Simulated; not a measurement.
C₃₂H₁₂ClCoF₄N₈⁺, that is CoCl tetrafluorophthalocyanine with one electron fewer. Charge 1, multiplicity 2. Geometry PBE-D4/def2-SVP, that of the neutral singlet.

```xyz
58

F    -2.0621    1.9791    7.2677
C    -1.6587    1.2449    6.2168
C    -1.4164   -0.1325    6.4228
C    -0.9937   -0.9377    5.3593
C    -0.8282   -0.3277    4.1064
C    -1.0769    1.0477    3.9236
C    -1.4977    1.8705    4.9761
C    -0.8016    1.3308    2.5211
N    -0.9471    2.5387    2.0071
C    -0.6926    2.7874    0.7362
N    -0.2515    1.8924   -0.2292
C    -0.1591    2.5945   -1.4190
N     0.1962    2.1330   -2.6044
C     0.5141    0.8654   -2.7890
N     0.5408   -0.1471   -1.8393
C     0.8975   -1.3109   -2.4992
N     1.0224   -2.5231   -1.9900
C     0.7963   -2.7659   -0.7126
N     0.4167   -1.8580    0.2669
C     0.2633   -2.5728    1.4428
N    -0.1143   -2.1159    2.6231
C    -0.4110   -0.8439    2.8125
N    -0.3777    0.1811    1.8766
C     0.5948   -3.9748    1.2249
C     0.6210   -5.0729    2.0940
C     0.9989   -6.2946    1.5272
F     1.0424   -7.3878    2.3076
C     1.3403   -6.4386    0.1629
C     1.3108   -5.3290   -0.6890
C     0.9324   -4.0949   -0.1384
C     1.1479   -1.0328   -3.9074
C     1.5532   -1.8589   -4.9634
C     1.7002   -1.2362   -6.2074
F     2.0851   -1.9742   -7.2625
C     1.4626    0.1422   -6.4123
C     1.0610    0.9518   -5.3440
C     0.9063    0.3441   -4.0886
C    -0.5100    3.9925   -1.2056
C    -0.5431    5.0892   -2.0762
C    -0.9328    6.3084   -1.5120
F    -0.9867    7.3995   -2.2947
C    -1.2757    6.4519   -0.1480
C    -1.2336    5.3449    0.7067
C    -0.8463    4.1128    0.1580
H    -1.5695   -0.5427    7.4312
H    -0.7982   -2.0113    5.4919
H    -1.6941    2.9429    4.8436
H     0.3597   -4.9894    3.1575
H     1.6247   -7.4367   -0.1998
H     1.5713   -5.4131   -1.7537
H     1.7442   -2.9324   -4.8322
H     1.6016    0.5496   -7.4239
H     0.8696    2.0263   -5.4755
H    -0.2828    5.0055   -3.1399
H    -1.5723    7.4475    0.2120
H    -1.4951    5.4286    1.7712
Co   -0.0359   -0.0075   -0.0082
Cl   -2.1105   -0.4399   -0.4825
```

Single mean-field runs in def2-SVP are fitted with def2-universal-jkfit. At r2SCAN-D4/def2-SVP, PBE0-D4/def2-SVP the charge 1 doublet is spin-contaminated (final ⟨S²⟩ up to 1.11, 0.75 for a pure state).

Question: Estimate the α-spin orbital energies around the gap (eV) with PBE-D4/def2-SVP, r2SCAN-D4/def2-SVP, PBE0-D4/def2-SVP.

Answer: 
| orbital | PBE-D4/def2-SVP | r2SCAN-D4/def2-SVP | PBE0-D4/def2-SVP |
| --- | --- | --- | --- |
| HOMO−5 | -9.04 | -9.45 | -10.43 |
| HOMO−4 | -9.04 | -9.33 | -10.34 |
| HOMO−3 | -8.97 | -9.32 | -10.28 |
| HOMO−2 | -8.48 | -9.10 | -10.18 |
| HOMO−1 | -8.48 | -9.01 | -10.17 |
| HOMO | -8.26 | -8.53 | -9.00 |
| LUMO | -7.54 | -7.45 | -6.62 |
| LUMO+1 | -6.74 | -6.90 | -6.48 |
| LUMO+2 | -6.74 | -6.88 | -6.35 |
| LUMO+3 | -6.12 | -6.13 | -4.99 |
| LUMO+4 | -5.27 | -5.28 | -4.54 |
| LUMO+5 | -5.09 | -5.10 | -4.35 |
| β HOMO | -8.49 | -9.03 | -10.18 |
| β LUMO | -8.03 | -8.04 | -7.63 |

Wall-clock times with 58 atoms in the input: r2SCAN-D4/def2-SVP single point, 47 s; PBE-D4/def2-SVP single point, 49 s; PBE0-D4/def2-SVP single point, 71 s. They ran on one NVIDIA H100 GPU, with 4 threads of AMD EPYC 7R13. Launch command: `dft run in.yaml --threads 4 --pin off --events-out ev --progress --plain --max-ram 66560MiB --backend cuda --devices 0, --max-vram 37GiB`. The times give a sense of scale, and aren't a controlled comparison. The hosts and some GPUs were shared, and the program was a development build.
